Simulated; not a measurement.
Start from `NCSP` and change one atom or group to get `BSCN`.

PBE0-D4/def2-TZVP geometries, multiplicity 1. Each molecule was computed in one conformer, which needn't be the lowest.

```tsv
property	`NCSP`
HOMO–LUMO gap (PBE0/def2-TZVPP) / eV	6.59
ideal-gas entropy at 298 K and 1 bar (rigid rotor, harmonic PBE0-D4/def2-TZVP) / J/(mol·K)	329
HOMO–LUMO gap (ωB97M-V/def2-TZVPP) / eV	10.69
LUMO energy (ωB97M-V/def2-TZVPP) / eV	1.70
HOMO–LUMO gap (B3LYP/def2-TZVPP) / eV	6.13
zero-point energy (PBE0-D4/def2-TZVP) / kJ/mol	197.4
```

Q: What does the change do to each property? (Estimate.)

A: The calculation gave: 
| property | `BSCN` | shift |
| --- | --- | --- |
| HOMO–LUMO gap (PBE0/def2-TZVPP) / eV | 6.26 | -0.33 |
| ideal-gas entropy at 298 K and 1 bar (rigid rotor, harmonic PBE0-D4/def2-TZVP) / J/(mol·K) | 315 | -14 |
| HOMO–LUMO gap (ωB97M-V/def2-TZVPP) / eV | 10.53 | -0.16 |
| LUMO energy (ωB97M-V/def2-TZVPP) / eV | 0.89 | -0.81 |
| HOMO–LUMO gap (B3LYP/def2-TZVPP) / eV | 5.82 | -0.31 |
| zero-point energy (PBE0-D4/def2-TZVP) / kJ/mol | 204.2 | 6.8 |

With PBE0 the HOMO falls by 0.52 eV and the LUMO falls by 0.85 eV, so the gap narrows by about 0.33 eV. PBE moves the HOMO by -0.34 eV and ωB97M-V by -0.65 eV.

B3LYP here is the variant with VWN-RPA as its local correlation; programs differ in this.

Positive LUMOs are unbound, so they and the gaps depend on the basis.

Wall times of runs on species here (10 atoms): PBE0-D4/def2-TZVPP single point (2 runs), 3.4 to 4.5 s each; B97M-V/def2-TZVPP single point (2 runs), 12 to 15 s each; PBE0-D4/def2-TZVP relaxation (2 runs), 50 to 71 s each; PBE0-D4/def2-TZVP vibrational analysis (2 runs), 2.4 to 3.3 min each. They ran on 2 threads of Arm Neoverse V1. The hosts were shared, so the times are rough. The program was a development build.
